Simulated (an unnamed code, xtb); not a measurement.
## Relaxing a trial structure of CH5FSi2+

The starting geometry of this gas-phase doublet has its atoms placed at random.

```xyz
9

C     0.0492    1.5769    0.6506
F     0.7106   -1.2998   -0.6679
Si    0.8539   -1.1398    1.6758
Si   -1.0216    0.1002    0.9166
H    -1.8716    1.0385    0.9778
H     0.5726    1.6767   -0.1803
H    -2.3669   -0.6318    0.2526
H     0.2730    1.8921    1.5386
H     2.0575   -0.9994    0.7679
```

Task: Guess where an optimisation with r2SCAN-D4/def2-SVP ends from this start.

Result: It ends as a structure given below by its coordinates. Distances that change by over a tenth: C1–H6 (0.99 → 1.10 Å), C1–H8 (0.97 → 1.10 Å), Si4–H5 (1.27 → 1.48 Å), Si4–H7 (1.67 → 1.48 Å). Contacts that close: C1–Si3 (3.01 → 1.84 Å), F2–Si3 (2.35 → 1.59 Å).

The energy falls by 8.90 eV over 16 steps:

```json
{"step": "1", "E − E(last) (eV)": "8.903"}
{"step": "3", "E − E(last) (eV)": "3.725"}
{"step": "4", "E − E(last) (eV)": "2.586"}
{"step": "6", "E − E(last) (eV)": "1.389"}
{"step": "8", "E − E(last) (eV)": "0.607"}
{"step": "9", "E − E(last) (eV)": "0.381"}
{"step": "11", "E − E(last) (eV)": "0.053"}
{"step": "13", "E − E(last) (eV)": "0.006"}
{"step": "14", "E − E(last) (eV)": "0.002"}
{"step": "16", "E − E(last) (eV)": "0.000"}
```

Final geometry (Å):

```
atom    x (Å)    y (Å)    z (Å)
   C   0.2438   1.1099   0.3982
   F   1.1440  -1.5111  -0.5274
  Si   0.9529  -0.5516   0.7298
  Si  -1.4265   0.3776   0.8847
   H  -1.9178   0.6039   2.2592
   H   0.2984   1.4117  -0.6619
   H  -2.2912  -0.1421  -0.1943
   H   0.6019   1.8912   1.0901
   H   1.6511  -0.9757   1.9534
```

From the same start GFN2-xTB reaches the same bonding as this run.

From so rough a start the end depends on the optimiser's path, so another program may land elsewhere. No frequencies were run, so the end isn't proven a minimum. Open shells are spin-unrestricted. Run with the unnamed code, 3.3 min on 1 thread of Intel(R) Xeon(R) Platinum 8259CL CPU @ 2.50GHz (Skylake/Cascade Lake), on a shared host.
